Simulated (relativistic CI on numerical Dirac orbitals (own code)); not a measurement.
# Lv LXIX: q coefficients and field-shift factors

Computed by Dirac-Coulomb-Breit CI, orbitals from a KLI potential per configuration, derivatives by finite differences, unscaled Slater integrals, QED left out (own radial code, finite nucleus).

Configuration list (outside the closed core [Ar] 3d10): 4s²4p⁶4d¹⁰4f², 4s²4p⁶4d⁹4f³, 4s²4p⁶4d¹⁰4f5s, 4s²4p⁵4d¹⁰4f³, 4s²4p⁶4d¹⁰5s², 4s²4p⁶4d¹⁰4f5p, 4s²4p⁶4d⁹4f²5s, 4s4p⁶4d¹⁰4f³. Levels of other configurations are missing.

With x = (α/α₀)² − 1 an excitation energy changes as ω = ω₀ + qx; K = 2q/ω₀ is the relative enhancement. Terms are leading LS components, so labels can repeat. The field-shift factor is F = δν/δ⟨r²⟩ for the transition from the lowest level.

Lowest level 4s²4p⁶4d¹⁰4f² ³H4.

```tsv
Level	ω₀ (cm⁻¹)	q (cm⁻¹)	F (GHz/fm²)
4s²4p⁶4d¹⁰4f² ³F2	58618	6983	6.72
4s²4p⁶4d¹⁰4f² ³P0	211181	16520	25.9
4s²4p⁶4d¹⁰4f² ³H5	437295	410300	208
4s²4p⁶4d¹⁰4f² ¹G4	465089	410700	210
4s²4p⁶4d¹⁰4f² ³F3	470797	414300	212
4s²4p⁶4d¹⁰4f² ¹I6	538281	411300	219
4s²4p⁶4d¹⁰4f² ³P2	541910	413000	218
4s²4p⁶4d¹⁰4f² ³P1	585604	419400	223
4s²4p⁶4d¹⁰4f² ³H6	906538	813600	416
4s²4p⁶4d¹⁰4f² ³F4	917785	823900	420
4s²4p⁶4d¹⁰4f² ¹D2	999911	824800	428
4s²4p⁶4d¹⁰4f² ¹S0	1149479	821100	440
4s²4p⁶4d⁹4f³ ³G°4	3343411	30780	825
4s²4p⁶4d⁹4f³ ⁵H°3	3360978	45120	831
4s²4p⁶4d⁹4f³ ⁵G°2	3370147	41950	826
4s²4p⁶4d⁹4f³ ³H°5	3374200	29050	828
4s²4p⁶4d⁹4f³ ³L°7	3395312	18500	828
4s²4p⁶4d⁹4f³ ³K°6	3396782	21130	828
4s²4p⁶4d⁹4f³ ³D°2	3412140	38800	832
4s²4p⁶4d⁹4f³ ³P°1	3435676	42530	836
4s²4p⁶4d⁹4f³ ³G°4	3453932	32780	837
4s²4p⁶4d⁹4f³ ³F°3	3476208	36670	835
4s²4p⁶4d⁹4f³ ³P°0	3508734	50950	847
```

At this charge energies of transitions that change n are usually good to better than 1 %, and those within a shell (Δn = 0) to a few per cent.

Task: Which transition from the lowest level has the largest |K|?

Result: 4s²4p⁶4d¹⁰4f² ³H5 at 437295 cm⁻¹, K = 1.88.
